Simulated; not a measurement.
The numbers below are computed, except where a source is named.
In3+, configuration [Kr] 4d9 5p1 (not the ground configuration).

Code: a radial shooting solver on a logarithmic mesh with Libxc functionals. Model: scalar-relativistic Kohn-Sham, r2SCAN, spin-polarised, spherical densities, finite nucleus; open shells are filled with parallel spins first (spin-orbit coupling, left out, can overturn this in heavy ions); meta-GGA in the generalised Kohn-Sham scheme; Fermi nuclear charge, rms radius 4.6156 fm.

Energy parts (hartree):
| part | energy |
|---|---|
| total | -5879.44349 |
| kinetic | 6128.34578 |
| electron-nucleus | -14153.58010 |
| Hartree | 2304.67484 |
| exchange-correlation | -158.88400 |

Orbitals (lengths in bohr, moments of r in powers of bohr; <r^-3> diverges for s and p1/2; r(max) is where P^2 peaks):
[
 {"orbital": "1s up", "occ.": "1", "eigenvalue (hartree)": "-1023.251", "r(max)": "0.01922", "<r^-3>": "-"},
 {"orbital": "1s down", "occ.": "1", "eigenvalue (hartree)": "-1023.249", "r(max)": "0.01922", "<r^-3>": "-"},
 {"orbital": "2s up", "occ.": "1", "eigenvalue (hartree)": "-154.9606", "r(max)": "0.1085", "<r^-3>": "-"},
 {"orbital": "2s down", "occ.": "1", "eigenvalue (hartree)": "-154.9474", "r(max)": "0.1085", "<r^-3>": "-"},
 {"orbital": "2p up", "occ.": "3", "eigenvalue (hartree)": "-139.1199", "r(max)": "0.08694", "<r^-3>": "4374"},
 {"orbital": "2p down", "occ.": "3", "eigenvalue (hartree)": "-139.1090", "r(max)": "0.08694", "<r^-3>": "4375"},
 {"orbital": "3s up", "occ.": "1", "eigenvalue (hartree)": "-30.75769", "r(max)": "0.3150", "<r^-3>": "-"},
 {"orbital": "3s down", "occ.": "1", "eigenvalue (hartree)": "-30.75372", "r(max)": "0.3150", "<r^-3>": "-"},
 {"orbital": "3p up", "occ.": "3", "eigenvalue (hartree)": "-25.53223", "r(max)": "0.3085", "<r^-3>": "804.2"},
 {"orbital": "3p down", "occ.": "3", "eigenvalue (hartree)": "-25.52644", "r(max)": "0.3085", "<r^-3>": "803.9"},
 {"orbital": "3d up", "occ.": "5", "eigenvalue (hartree)": "-17.43948", "r(max)": "0.2587", "<r^-3>": "109.9"},
 {"orbital": "3d down", "occ.": "5", "eigenvalue (hartree)": "-17.42835", "r(max)": "0.2587", "<r^-3>": "109.9"},
 {"orbital": "4s up", "occ.": "1", "eigenvalue (hartree)": "-5.89788", "r(max)": "0.7701", "<r^-3>": "-"},
 {"orbital": "4s down", "occ.": "1", "eigenvalue (hartree)": "-5.85257", "r(max)": "0.7699", "<r^-3>": "-"},
 {"orbital": "4p up", "occ.": "3", "eigenvalue (hartree)": "-4.32525", "r(max)": "0.8148", "<r^-3>": "140.3"},
 {"orbital": "4p down", "occ.": "3", "eigenvalue (hartree)": "-4.27936", "r(max)": "0.8146", "<r^-3>": "140.4"},
 {"orbital": "4d up", "occ.": "5", "eigenvalue (hartree)": "-2.03046", "r(max)": "0.9188", "<r^-3>": "13.37"},
 {"orbital": "4d down", "occ.": "4", "eigenvalue (hartree)": "-1.98124", "r(max)": "0.9186", "<r^-3>": "13.45"},
 {"orbital": "5p up", "occ.": "1", "eigenvalue (hartree)": "-1.00426", "r(max)": "2.264", "<r^-3>": "16.78"},
 {"orbital": "5p down", "occ.": "0", "eigenvalue (hartree)": "-0.91967", "r(max)": "2.267", "<r^-3>": "16.86"}
]

The highest occupied level is 5p up at -27.327 eV. The electron density at the nucleus is 1.794e+05 e/bohr^3 (large components only). Spin moment in Bohr magnetons: 2. Summed over all electrons, <r^2> = 30.15 bohr^2, which gives a Langevin (diamagnetic) susceptibility term of -23.9 x 10^-6 cm^3/mol.

Time and hardware: the run behind this took 0.16 s on one thread (processor not recorded).
